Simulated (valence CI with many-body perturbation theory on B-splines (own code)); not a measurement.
Results of a calculation; reference values are marked as such.
## Hyperfine factors and g values of Ts103+

Level of theory: valence CI with perturbative core correlation (CI+MBPT): four valence electrons over a frozen Dirac-Fock core [Ne], a basis of 11 s, 11 p, 10 d, 8 f, 5 g, 2 h functions for each j, with the one-electron correlation potential Σ1 (screened to all orders), the two-electron term Σ2, the three-electron term Σ3, Breit, model QED; selected single and double excitations, second order for the rest, scaled by the run's own slope (own B-spline code, finite nucleus).

No measured spectrum was set against this ion. As an estimate, large intervals hold to a few tenths of a per cent, small ones and those within an open d or f shell to about a per cent. Among the levels kept, up to 930 cm⁻¹ of a level comes from second order outside the variational space, and about a tenth of that is noise between levels of different J, which matters for small intervals. The start configuration was taken from a lighter ion of the sequence.

A/g_I is the dipole constant over the nuclear g factor μ/I (μ in nuclear magnetons, uniformly magnetised nucleus), B/Q the quadrupole constant per barn. Both hold the static response of the core; the bare values leave it out. Large factors of s and p1/2 electrons are usually good to 5 to 10 %; those of open d and f shells near neutrality can be off by tens of per cent, and small factors of p3/2, d and f electrons come from cancelling terms and can be off by a factor of two or in sign, in half-filled shells by more. B is blank for J = 1/2, where it vanishes, and for nearly pure S terms. Energies count from the lowest level. Levels with J = 0 are left out.

Levels are named by their leading jj configuration (3d3/2^4 stands for four electrons in 3d with j = 3/2), which in mixed levels can hold well under half, so a name can repeat and another be missing. Letters in brackets count levels of one name in rising energy.

| Level | E (eV) | g | A/g_I (MHz) | A/g_I bare | B/Q (MHz/b) | B/Q bare |
| --- | --- | --- | --- | --- | --- | --- |
| (3s^2 3p1/2 3p3/2) J=1 | 3866.4 | 1.468 | -1.01e+07 | -10000000 | 1340000 | 1320000 |
| (3s^2 3p1/2 3p3/2) J=2 | 3879.0 | 1.125 | 1.24e+07 | 1.22e+07 | 2620000 | 2590000 |
| (3s 3p1/2^2 3p3/2) J=2 | 4196.9 | 1.455 | 2.46e+07 | 2.42e+07 | 2600000 | 2580000 |
| (3s 3p1/2^2 3p3/2) J=1 | 4238.6 | 1.052 | -2.00e+07 | -1.97e+07 | 1170000 | 1160000 |
| (3s^2 3p1/2 3d3/2) J=2 | 4259.6 | 0.731 | 1.21e+07 | 1.20e+07 | 561000 | 570000 |
| (3s^2 3p1/2 3d3/2) J=1 | 4357.2 | 0.874 | -1.34e+07 | -1.31e+07 | 494000 | 495000 |
| (3s 3p1/2^2 3d3/2) J=1 | 4601.1 | 0.458 | -2.33e+07 | -2.28e+07 | 249000 | 254000 |
| (3s 3p1/2^2 3d3/2) J=2 | 4616.2 | 1.066 | 2.44e+07 | 2.40e+07 | 496000 | 505000 |
| (3s^2 3p1/2 3d5/2) J=2 | 4962.4 | 1.258 | -7340000 | -7220000 | 367000 | 365000 |
| (3s^2 3p1/2 3d5/2) J=3 | 4968.0 | 1.073 | 7860000 | 7760000 | 420000 | 419000 |
| (3s 3p1/2^2 3d5/2) J=3 | 5294.2 | 1.299 | 1.62e+07 | 1.59e+07 | 410000 | 409000 |
| (3s 3p1/2^2 3d5/2) J=2 | 5323.5 | 1.028 | -1.57e+07 | -1.55e+07 | 335000 | 335000 |
| (3s^2 3p3/2^2) J=2 | 7767.8 | 1.294 | 1140000 | 1130000 | 60300 | 59700 |
| (3s 3p1/2 3p3/2^2) J=2 [a] | 8042.5 | 1.497 | 1.15e+07 | 1.13e+07 | 163000 | 162000 |
| (3s 3p1/2 3p3/2^2) J=3 | 8077.6 | 1.283 | 2.37e+07 | 2.34e+07 | 94500 | 93900 |
| (3s 3p1/2 3p3/2^2) J=2 [b] | 8118.5 | 1.088 | 3860000 | 3820000 | -31800 | -31100 |
| (3s 3p1/2 3p3/2^2) J=1 [a] | 8123.7 | 1.234 | 1.37e+07 | 1.35e+07 | -1680000 | -1660000 |
| (3s 3p1/2 3p3/2^2) J=1 [b] | 8146.6 | 1.292 | 2.23e+07 | 2.19e+07 | 1590000 | 1580000 |
| (3s^2 3p3/2 3d3/2) J=3 | 8201.6 | 1.039 | 1550000 | 1550000 | 3090000 | 3080000 |
| (3s^2 3p3/2 3d3/2) J=2 | 8220.1 | 1.028 | -523000 | -486000 | -79400 | -78700 |
| (3s^2 3p3/2 3d3/2) J=1 | 8220.7 | 1.092 | 2050000 | 2030000 | -1360000 | -1350000 |
| (3s 3p1/2 3p3/2 3d3/2) J=2 [a] | 8414.5 | 1.078 | 4270000 | 4220000 | -138000 | -137000 |
| (3s 3p1/2 3p3/2 3d3/2) J=1 [a] | 8428.4 | 1.055 | 7130000 | 7040000 | -1210000 | -1200000 |
| (3s 3p1/2 3p3/2 3d3/2) J=3 [a] | 8438.4 | 1.077 | 1.44e+07 | 1.42e+07 | 1230000 | 1230000 |
| (3p1/2^2 3p3/2^2) J=2 | 8463.3 | 1.223 | 1.07e+07 | 1.05e+07 | -144000 | -145000 |
| (3s 3p1/2 3p3/2 3d3/2) J=4 | 8469.5 | 1.098 | 1.84e+07 | 1.81e+07 | 3020000 | 3010000 |
| (3s 3p1/2 3p3/2 3d3/2) J=2 [b] | 8494.9 | 0.889 | 1.42e+07 | 1.40e+07 | -1090000 | -1080000 |
| (3s 3p1/2 3p3/2 3d3/2) J=3 [b] | 8511.2 | 0.994 | 8330000 | 8220000 | 1630000 | 1620000 |
| (3s 3p1/2 3p3/2 3d3/2) J=1 [b] | 8522.9 | 0.827 | 3.55e+07 | 3.49e+07 | 595000 | 595000 |
| (3s 3p1/2 3p3/2 3d3/2) J=3 [c] | 8526.4 | 1.131 | 9120000 | 8990000 | 2720000 | 2700000 |
| (3s 3p1/2 3p3/2 3d3/2) J=1 [c] | 8529.1 | 1.505 | 3.78e+07 | 3.72e+07 | 901000 | 894000 |
| (3s 3p1/2 3p3/2 3d3/2) J=2 [c] | 8536.9 | 1.241 | 6760000 | 6660000 | 1500000 | 1480000 |
| (3s 3p1/2 3p3/2 3d3/2) J=2 [d] | 8578.8 | 0.985 | -5830000 | -5710000 | 478000 | 481000 |
| (3s 3p1/2 3p3/2 3d3/2) J=1 [d] | 8585.3 | 0.997 | -6770000 | -6630000 | -1020000 | -1020000 |

The run behind this took 2.3 min on one thread of Intel Xeon Platinum 8488C (Sapphire Rapids). The host was shared, so the time is rough.
